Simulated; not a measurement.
Values are calculated unless marked as measured or tabulated.
Cl6+, 11 electrons, occupied as [He] 2s2 2p5 3s2 (not the ground configuration). Code: a radial shooting solver on a logarithmic mesh with Libxc functionals. Model: non-relativistic Kohn-Sham, B86b exchange with PBE correlation, spin-unpolarised, spherical densities, point nucleus.

Unscreened Slater integrals over Kohn-Sham orbitals (cm^-1). Empty in this configuration: 3p.

\begin{tabular}{lr}
integral & value \\ \hline
F0(3s,3s) & 160890 \\
F0(3s,2p) & 211590 \\
G1(3s,2p) & 19230 \\
F0(3s,2s) & 208630 \\
G0(3s,2s) & 15286 \\
F0(3s,1s) & 236170 \\
G0(3s,1s) & 8790.1 \\
F0(3s,3p) & 158530 \\
G1(3s,3p) & 106220 \\
F0(2p,2p) & 514110 \\
F2(2p,2p) & 240590 \\
F0(2p,2s) & 480240 \\
G1(2p,2s) & 281920 \\
F0(2p,1s) & 711690 \\
G1(2p,1s) & 109420 \\
F0(2p,3p) & 209380 \\
F2(2p,3p) & 45147 \\
G0(2p,3p) & 18574 \\
G2(2p,3p) & 19318 \\
F0(2s,2s) & 457940 \\
F0(2s,1s) & 644350 \\
G0(2s,1s) & 55805 \\
F0(2s,3p) & 205360 \\
G1(2s,3p) & 14365 \\
F0(1s,1s) & 2260100 \\
F0(1s,3p) & 235670 \\
G1(1s,3p) & 16540 \\
F0(3p,3p) & 156420 \\
F2(3p,3p) & 80034 \\
\end{tabular}

Derived for the open shells (J is the average intra-shell exchange parameter used in DFT+U). 2p: J = F2/5 = 48120 cm^-1.

The calculation behind this needed 0.1 s of wall time on one thread (processor not recorded).
